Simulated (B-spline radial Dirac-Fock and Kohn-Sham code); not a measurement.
**Ionisation of each subshell: Pu⁵⁺**

System: the Pu⁵⁺ ion in the configuration 1s2 2s2 2p6 3s2 3p6 3d10 4s2 4p6 4d10 4f14 5s2 5p6 5d10 5f3 6s2 6p6; nuclear rms radius 5.8948 fm (A = 244).

Level of theory: relaxed Dirac-Fock hole states (ΔSCF) with Breit and QED corrections and a finite nucleus; a radial atomic solver. Correlation and solid-state effects are left out. Energies are counted from the vacuum level.

All terms are in eV, carry their sign (relaxation lowers the binding energy) and add up to the binding energy; ⟨r⟩ is the mean radius of the orbital in the initial state.

```
subshell  −ε (Koopmans)  relaxation    Gaunt  retardation  self-energy  vacuum polarisation  binding energy  ⟨r⟩ (bohr)
      1s       122749.2     -104.75  -572.99        55.57      -372.64                95.97        121850.4       0.013
      2s        23356.8      -61.92   -70.36         5.50       -61.79                15.39         23183.6       0.055
   2p1/2        22516.0      -67.93  -118.53        11.13        -6.03                 1.95         22336.6       0.044
   2p3/2        18250.4      -61.40   -74.26        17.90        -5.69                -0.45         18126.4       0.055
      3s         6070.3      -34.33   -13.98         1.09       -14.51                 3.61          6012.2       0.142
   3p1/2         5688.0      -35.99   -23.56         1.79        -1.78                 0.50          5628.9       0.134
   3p3/2         4689.7      -32.41   -14.25         3.63        -1.51                -0.14          4645.0       0.152
   3d3/2         4090.0      -36.21   -10.47         1.02         0.92                -0.16          4045.1       0.131
   3d5/2         3891.4      -35.04    -7.33         1.12         0.42                -0.15          3850.4       0.137
      4s         1658.6      -15.18    -3.19         0.25        -3.88                 0.97          1637.6       0.309
   4p1/2         1483.9      -15.37    -5.51         0.39        -0.39                 0.13          1463.1       0.307
   4p3/2         1217.5      -13.51    -2.97         0.87        -0.32                -0.05          1201.5       0.343
   4d3/2          939.0      -13.84    -1.68         0.13         0.29                -0.05           923.9       0.339
   4d5/2          890.0      -13.30    -0.93         0.16         0.17                -0.05           876.1       0.349
   4f5/2          522.9      -14.21     0.12        -0.11         0.26                -0.04           508.9       0.337
   4f7/2          510.1      -13.92     0.46        -0.10         0.21                -0.04           496.7       0.342
      5s          433.8       -5.41    -0.67         0.04        -0.96                 0.24           427.0       0.643
   5p1/2          362.2       -5.16    -1.16         0.07        -0.06                 0.02           355.9       0.667
   5p3/2          297.5       -4.32    -0.54         0.18        -0.04                -0.02           292.7       0.741
   5d3/2          188.5       -3.72    -0.17         0.00         0.09                -0.02           184.7       0.822
   5d5/2          178.5       -3.49    -0.02         0.01         0.06                -0.02           175.1       0.848
      5f          66.49       -1.79     0.16        -0.03         0.05                -0.01           64.87       1.175
      6s          115.7       -0.89    -0.13         0.00        -0.21                 0.05           114.5       1.378
   6p1/2          90.88       -0.80    -0.21         0.01        -0.01                 0.00           89.88       1.493
   6p3/2          77.68       -0.56    -0.09         0.03         0.00                -0.01           77.07       1.669
```

For the deepest level, K (1s), the Breit terms make up -0.425 % of the binding energy, QED -0.227 % and orbital relaxation -0.086 %.

Going to the tabulated ground configuration of the next ion removes an electron from P3 (6p3/2), computed at 77.07 eV. NIST lists 80 ± 4 eV as the ionisation energy of this species (theoretical), +2.93 eV from the computed value, within the stated uncertainty.
